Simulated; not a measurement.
C$_{2}$H$_{4}$AlBrO (`O=[C]([AlH2])CBr`), relaxed with RKS PBE0-D4/def2-TZVP from a PBE-D4/def2-SVP geometry. The force threshold is 0.005 eV/Å; the program also tests the step.

Charge 0, multiplicity 1.

Start:

```xyz
9

O    -0.902    1.778    0.725
C    -0.369    0.757    0.330
Al    1.120   -0.446    1.099
C    -0.859    0.173   -1.031
Br    0.268   -1.437   -1.320
H     2.641    0.014    0.884
H     0.713   -1.541    2.196
H    -0.696    0.860   -1.886
H    -1.916   -0.159   -0.997
```

| step | energy (eV) | largest force (eV/Å) | largest move (Å) |
| --- | --- | --- | --- |
| 1 | -80814.6510 | 1.043 | 0.000 |
| 2 | -80814.6872 | 0.187 | 0.043 |
| 3 | -80814.6896 | 0.071 | 0.016 |
| 4 | -80814.6900 | 0.027 | 0.008 |
| 5 | -80814.6900 | 0.011 | 0.002 |
| 6 | -80814.6901 | 0.011 | 0.006 |
| 7 | -80814.6901 | 0.006 | 0.004 |
| 8 | -80814.6901 | 0.004 | 0.003 |

End:

```xyz
9

O    -0.908    1.754    0.720
C    -0.372    0.750    0.331
Al    1.112   -0.438    1.090
C    -0.851    0.173   -1.021
Br    0.260   -1.423   -1.288
H     2.613    0.012    0.851
H     0.706   -1.526    2.169
H    -0.668    0.847   -1.857
H    -1.891   -0.149   -0.997
```

Run time 34 s (4 threads of an Arm Neoverse V2 on a shared host); peak host memory 0.58 GiB.
